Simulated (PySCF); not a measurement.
Unknown compound

Molecular formula: C₄H₃F₃O₂. Simulated spectra:

1H NMR (400 MHz, computed): δ 9.47 (s, 1H), 6.38 (br s, 1H), 5.67 (br s, 1H).

13C{1H} NMR (computed): δ 189.8 (CH), 156.6 (C), 130.3 (C), 111.6 (CH2).

Computed data (PySCF): geometry: GFN2-xTB, PBE0/pcSseg-1 with gauge-including orbitals. Averaged over atoms made equivalent by symmetry, fast rotation or ring inversion, a single conformation, in vacuum, relativity neglected.

References, each an isolated molecule treated in the same way: TMS for 1H (31.72 ppm) and 13C (186.93 ppm).

Q: Choose the structure that fits.
A. O=C1CO[C@@H]1C(F)(F)F
B. O=COCC(F)=C(F)F
C. C=C(C(=O)O)C(F)(F)F
D. C=C(C=O)OC(F)(F)F

A: D. 

1. Rings plus π bonds: 2 (no ring in the answer).
2. 4 carbon signals for 4 carbons: no two carbons are equivalent.
3. Carbon types of the structure: 2 × C, 1 × CH, 1 × CH2, which accounts for all hydrogens.
4. δC 189.8: aldehyde carbonyl carbon; low-lying n→π* states of the double bond to the heteroatom give a large paramagnetic term (-248 ppm).
5. δC 156.6: alkene carbon bearing oxygen; an sp2 carbon further deshielded by the attached heteroatom.
6. δC 130.3: CF3 carbon; 4 electronegative neighbours deshield it.
7. δC 111.6: β carbon of a C=C–C=O unit.
8. δH 9.47: hydrogen on an aldehyde carbonyl carbon; deshielded by the polar, anisotropic C=O bond.

The others: O=C1CO[C@@H]1C(F)(F)F has carbons computed at 200.9, 130.9, 102.9, 96.2; C=C(C(=O)O)C(F)(F)F would give 2 signals for carbon-bound and other non-exchanging H, not 3; O=COCC(F)=C(F)F would give 2 signals for carbon-bound and other non-exchanging H, not 3.

Splittings by 19F in the carbon and heteronuclear signals aren't shown, as no couplings were computed. Shifts are as computed. Against solution values, carbons near 30 ppm lie about +3 ppm off and those near 130 ppm about +5 ppm. Of 1211 compounds with measured shifts, 218 miss one by over three times the rms of a fit or turn the order of signals round; such compounds aren't used in these exercises. Multiplicities follow the n + 1 count of equivalent neighbours, as no J values were calculated; m marks all less simple cases, F and P coupling included.

Cost: 4 timed runs behind this (PBE0/pcSseg-1 NMR shielding; inputs of 12 atoms) needed 15 to 37 s of wall time each, on one thread of Arm Neoverse V1 or Intel Xeon 6975P-C (where recorded). Some hosts were shared with other jobs, which can slow a run.
